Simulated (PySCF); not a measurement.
C₄H₉FInN, singlet, geometry from GFN2-xTB (such geometries of metal compounds can be far from the true shape) (all electrons, no relativity); CASSCF(4,4)/STO-3G (PySCF).

The PySCF input:
```python
from pyscf import gto, scf, mcscf, mp
import numpy

mol = gto.Mole()
mol.atom = '''
    In   -0.173193   -0.303553   -0.024125
    F    -1.718648   -0.490678    1.272687
    C     0.075969   -2.138977   -1.326259
    C     1.021988   -2.244597   -2.229696
    H    -0.658226   -2.906084   -1.122619
    H     1.128041   -3.132324   -2.844804
    H     1.742827   -1.460160   -2.411045
    N     0.786350    1.679740    0.265687
    C     1.292922    1.770500    1.613929
    C    -0.187344    2.717010    0.023861
    H     1.800866    2.733163    1.737683
    H     0.502290    1.706997    2.378389
    H     2.015659    0.966252    1.780839
    H    -1.034713    2.687272    0.727184
    H     0.300051    3.692420    0.128821
    H    -0.568149    2.620869   -0.997312
'''
mol.basis = 'sto-3g'
mol.charge = 0
mol.spin = 0
mol.verbose = 4
mol.build()

mf = scf.RHF(mol)
mf.kernel()
mc = mcscf.CASSCF(mf, 4, 4)
mc.fix_spin_(ss=0.0)
noons, natorbs = mcscf.addons.make_natural_orbitals(mp.MP2(mf).run())
mc.kernel(natorbs)
occ = numpy.linalg.eigvalsh(mc.fcisolver.make_rdm1(mc.ci, mc.ncas, mc.nelecas))[::-1]
ss = mc.fcisolver.spin_square(mc.ci, mc.ncas, mc.nelecas)[0]
print('natural occupations', occ.round(4), ' <S^2>', round(ss, 4))
```

The log (banner, timings and long lists left out):

```
PySCF version 2.14.0

[INPUT] verbose = 4
[INPUT] num. atoms = 16
[INPUT] num. electrons = 98
[INPUT] charge = 0
[INPUT] spin (= nelec alpha-beta = 2S) = 0
[INPUT] symmetry False subgroup None
[INPUT] Mole.unit = angstrom
[INPUT] Symbol           X                Y                Z      unit          X                Y                Z       unit  Magmom
[INPUT]  1 In    -0.173193000000  -0.303553000000  -0.024125000000 AA   -0.327287336692  -0.573632034290  -0.045589642755 Bohr   0.0
[INPUT]  2 F     -1.718648000000  -0.490678000000   1.272687000000 AA   -3.247774024531  -0.927247035349   2.405029872294 Bohr   0.0
[INPUT]  3 C      0.075969000000  -2.138977000000  -1.326259000000 AA    0.143560603957  -4.042080716744  -2.506266280240 Bohr   0.0
[INPUT]  4 C      1.021988000000  -2.244597000000  -2.229696000000 AA    1.931277422592  -4.241673590020  -4.213514781038 Bohr   0.0
[INPUT]  5 H     -0.658226000000  -2.906084000000  -1.122619000000 AA   -1.243866868068  -5.491702854981  -2.121442452233 Bohr   0.0
[INPUT]  6 H      1.128041000000  -3.132324000000  -2.844804000000 AA    2.131688547280  -5.919234493402  -5.375900438067 Bohr   0.0
[INPUT]  7 H      1.742827000000  -1.460160000000  -2.411045000000 AA    3.293465712497  -2.759302498045  -4.556214724002 Bohr   0.0
[INPUT]  8 N      0.786350000000   1.679740000000   0.265687000000 AA    1.485986138052   3.174248560477   0.502075664857 Bohr   0.0
[INPUT]  9 C      1.292922000000   1.770500000000   1.613929000000 AA    2.443268480425   3.345760103542   3.049883794493 Bohr   0.0
[INPUT] 10 C     -0.187344000000   2.717010000000   0.023861000000 AA   -0.354028851081   5.134404777705   0.045090755058 Bohr   0.0
[INPUT] 11 H      1.800866000000   2.733163000000   1.737683000000 AA    3.403143527041   5.164929523795   3.283744961313 Bohr   0.0
[INPUT] 12 H      0.502290000000   1.706997000000   2.378389000000 AA    0.949190535108   3.225756825454   4.494503827678 Bohr   0.0
[INPUT] 13 H      2.015659000000   0.966252000000   1.780839000000 AA    3.809043470515   1.825951647313   3.365297981944 Bohr   0.0
[INPUT] 14 H     -1.034713000000   2.687272000000   0.727184000000 AA   -1.955324187527   5.078208102212   1.374178602166 Bohr   0.0
[INPUT] 15 H      0.300051000000   3.692420000000   0.128821000000 AA    0.567014213402   6.977662536867   0.243436409093 Bohr   0.0
[INPUT] 16 H     -0.568149000000   2.620869000000  -0.997312000000 AA   -1.073646007946   4.952724618363  -1.884646540742 Bohr   0.0

nuclear repulsion = 679.295362537809
number of shells = 38
number of NR pGTOs = 198
number of NR cGTOs = 66
basis = sto-3g
ecp = {}

******** <class 'pyscf.scf.hf.RHF'> ********
method = RHF
initial guess = minao
damping factor = 0
level_shift factor = 0
DIIS = <class 'pyscf.scf.diis.CDIIS'>
diis_start_cycle = 1
diis_space = 8
diis_damp = 0
SCF conv_tol = 1e-09
SCF conv_tol_grad = None
SCF max_cycles = 50
direct_scf = True
direct_scf_tol = 1e-13
Set gradient conv threshold to 3.16228e-05
Initial guess from minao.
init E= -5974.41191799996
  HOMO = -0.423353468476203  LUMO = -0.268540343875846  gap/eV = 4.21268
cycle= 1 E= -5989.18510058627  delta_E= -14.8  |g|= 0.644  |ddm|=  4.8
  HOMO = -0.0656117189270344  LUMO = 0.217578495061781  gap/eV = 7.70600
cycle= 2 E= -5989.43092639045  delta_E= -0.246  |g|= 0.193  |ddm|= 1.57
  HOMO = -0.219207049958316  LUMO = 0.219735782803289  gap/eV = 11.94424
cycle= 3 E= -5989.44952304752  delta_E= -0.0186  |g|= 0.0593  |ddm|= 0.392
  HOMO = -0.230911207446307  LUMO = 0.202391468591499  gap/eV = 11.79077
cycle= 4 E= -5989.45249676274  delta_E= -0.00297  |g|= 0.0235  |ddm|= 0.169
  HOMO = -0.231348521344195  LUMO = 0.201326910323325  gap/eV = 11.77370
cycle= 5 E= -5989.4529686799  delta_E= -0.000472  |g|= 0.0096  |ddm|= 0.0697
  HOMO = -0.232995935146958  LUMO = 0.201398970289112  gap/eV = 11.82049
cycle= 6 E= -5989.45308608017  delta_E= -0.000117  |g|= 0.00352  |ddm|= 0.0395
  HOMO = -0.233280172707229  LUMO = 0.200758731236235  gap/eV = 11.81080
cycle= 7 E= -5989.4531015295  delta_E= -1.54e-05  |g|= 0.000582  |ddm|= 0.0181
  HOMO = -0.23338282491074  LUMO = 0.200795576941932  gap/eV = 11.81460
cycle= 8 E= -5989.45310189059  delta_E= -3.61e-07  |g|= 0.000186  |ddm|= 0.00231
  HOMO = -0.233363644417499  LUMO = 0.200812657842474  gap/eV = 11.81454
cycle= 9 E= -5989.45310193067  delta_E= -4.01e-08  |g|= 5.12e-05  |ddm|= 0.000841
  HOMO = -0.233379592271139  LUMO = 0.200816381413994  gap/eV = 11.81507
cycle= 10 E= -5989.4531019332  delta_E= -2.53e-09  |g|= 1.73e-05  |ddm|= 0.000187
  HOMO = -0.233374551037736  LUMO = 0.200816544826048  gap/eV = 11.81494
cycle= 11 E= -5989.45310193336  delta_E= -1.68e-10  |g|= 5.03e-06  |ddm|= 4.85e-05
  HOMO = -0.233376252124644  LUMO = 0.20081614824602  gap/eV = 11.81498
Extra cycle  E= -5989.45310193342  delta_E= -5.28e-11  |g|= 2.61e-06  |ddm|= 1.27e-05
converged SCF energy = -5989.45310193342

******** <class 'pyscf.mp.mp2.RMP2'> ********
nocc = 49, nmo = 66
E(RMP2) = -5989.77640625732  E_corr = -0.323304323899164
E(SCS-RMP2) = -5989.800664536  E_corr = -0.347562602585219
E_corr(same-spin) = -0.0466183685697434
E_corr(oppo-spin) = -0.27668595532942

******** <class 'pyscf.mcscf.mc1step.CASSCF'> ********
CAS (2e+2e, 4o), ncore = 47, nvir = 15
max_cycle_macro = 50
max_cycle_micro = 4
conv_tol = 1e-07
conv_tol_grad = None
orbital rotation max_stepsize = 0.02
orbital rotation threshold for CI restart = 0.01
augmented hessian ah_max_cycle = 30
augmented hessian ah_conv_tol = 1e-12
augmented hessian ah_linear dependence = 1e-14
augmented hessian ah_level shift = 1e-08
augmented hessian ah_start_tol = 2.5
augmented hessian ah_start_cycle = 3
augmented hessian ah_grad_trust_region = 3
kf_trust_region = 3
kf_interval = 4
ci_response_space = 4
ci_grad_trust_region = 3
with_dep4 0
natorb = False
canonicalization = True
sorting_mo_energy = False
ao2mo_level = 2
internal_rotation = False
******** <class 'pyscf.fci.addons.SpinPenaltyFCISolver'> ********
max. cycles = 50
conv_tol = 1e-08
davidson only = True
linear dependence = 1e-12
level shift = 0.001
max iter space = 12
nroots = 1
pspace_size = 400
spin = None
CASCI E = -5989.50046564759  S^2 = 0.0000000
Set conv_tol_grad to 0.000316228
macro iter   1 ( 21 JK    4 micro), CASSCF E = -5989.50457710688  dE = -4.11145929e-03  S^2 = 0.0000000
               |grad[o]|=0.0253  |grad[c]|=0.0163  |ddm|=0.0333  |maxRot[o]|=0.208
macro iter   2 ( 21 JK    4 micro), CASSCF E = -5989.51276722461  dE = -8.19011773e-03  S^2 = 0.0000000
               |grad[o]|=0.0259  |grad[c]|=0.00817  |ddm|=0.0232  |maxRot[o]|=0.311
macro iter   3 ( 16 JK    4 micro), CASSCF E = -5989.51571030654  dE = -2.94308194e-03  S^2 = 0.0000000
               |grad[o]|=0.0202  |grad[c]|=0.0198  |ddm|=0.0148  |maxRot[o]|=0.125
macro iter   4 ( 16 JK    4 micro), CASSCF E = -5989.51611229187  dE = -4.01985329e-04  S^2 = 0.0000000
               |grad[o]|=0.00681  |grad[c]|=0.00354  |ddm|=0.00236  |maxRot[o]|=0.0479
macro iter   5 ( 11 JK    3 micro), CASSCF E = -5989.51613362153  dE = -2.13296553e-05  S^2 = 0.0000000
               |grad[o]|=0.00116  |grad[c]|=0.000194  |ddm|=0.000266  |maxRot[o]|=0.0168
macro iter   6 (  4 JK    1 micro), CASSCF E = -5989.51613383637  dE = -2.14839019e-07  S^2 = 0.0000000
               |grad[o]|=0.000112  |grad[c]|=2.74e-05  |ddm|=4.45e-05  |maxRot[o]|=0.00169
macro iter   7 (  3 JK    1 micro), CASSCF E = -5989.51613383720  dE = -8.36735126e-10  S^2 = 0.0000000
               |grad[o]|=2.85e-05  |grad[c]|=7.17e-06  |ddm|=1.52e-05  |maxRot[o]|=5.04e-05
1-step CASSCF converged in   7 macro ( 92 JK  21 micro) steps
CASSCF canonicalization
Density matrix diagonal elements [1.94780692 1.88961835 0.11038142 0.05219332]
CASSCF energy = -5989.51613383720
CASCI E = -5989.51613383720  E(CI) = -3.21436775135408  S^2 = 0.0000000
natural occupations [1.9508 1.8896 0.1104 0.0492]  <S^2> 0.0
```
